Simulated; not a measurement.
Reactions of C₇H₁₃NO, SMILES `CNC=CC(=O)C(C)C`.

Program: an electronic-structure code. Geometries: PBE0-D4/def2-TZVP. ΔE: electronic, gas phase. CCSD(T)/CBS adds triple-zeta CCSD(T) − MP2 to the extrapolated MP2 energy (def2 sets, frozen cores). This one scheme is used for every species, atoms too. For atomizations the MP2-based limit and the directly extrapolated one differ by several kJ/mol either way, and by 10 to 25 for some Ge, Se and Sn compounds, so smaller differences from it don't rank the levels. Double bonds are as drawn, so ΔE can hold a change between cis and trans. Functionals use def2-TZVPP. Open shells (•) are unrestricted, without spin–orbit coupling. Spin–orbit coupling would lower the free atoms: a little for C, O. Bonds to Ge are less sure, by a few kJ/mol each and by 10 to 20 or more in all where they break to atoms, as the def2 sets lack core-valence functions. Scalar relativity is left out up to krypton. Each species was taken in one conformer, which may not be the lowest.

| reaction | PBE-D4 (kcal/mol) | CCSD(T)/CBS(def2) (kcal/mol) |
| --- | --- | --- |
| `CN/C=C/C(=O)C(C)C` + H₂ → `CN/C=C/C=O` + `CCC` | -9.8 | -8.7 |
| `CN/C=C/C(=O)C(C)C` → 7 C• + 13 H• + N• + O• | 2247.4 | 2178.2 |
| `CN/C=C/C(=O)C(C)C` + `CC(=O)c1ccccc1` → `CC(C)C(=O)CC(=O)c1ccccc1` + `C=CNC` | 9.1 | 6.6 |
| `CN/C=C/C(=O)C(C)C` + H₂ → `CC(C)C=O` + `C=CNC` | 2.7 | -1.1 |
| `CN/C=C/C(=O)C(C)C` + `C=O` → `CN/C=C/C=O` + `CC(C)C=O` | -6.5 | -4.3 |
| `CN/C=C/C(=O)C(C)C` + `[OH][Ge][F]` → `CC(C)[O][Ge][F]` + `CN/C=C/C=O` | 10.3 | 12.3 |
| `CN/C=C/C(=O)C(C)C` → `CC/C(=C/C(C)=O)NC` | -11.3 | -9.3 |
| `CN/C=C/C(=O)C(C)C` + `O[Si]F` → `CC(C)O[Si]F` + `CN/C=C/C=O` | 9.0 | 11.1 |

Largest T1 diagnostic: 0.015, for `C=O`.

Wall-clock times of runs on species here (2 to 28 atoms): PBE0-D4/def2-TZVPP single point (14 runs), 0.05 to 8.5 s each on 2 to 11 threads, plus one NVIDIA H100 GPU for 5 of the runs; PBE0-D4/def2-TZVP vibrational analysis (8 runs), 0.15 s to 3.6 min each on 2 to 4 threads. They ran on various AMD EPYC, Arm Neoverse and Intel Xeon processors (where recorded). Some hosts and some GPUs were shared, and the program was a development build.
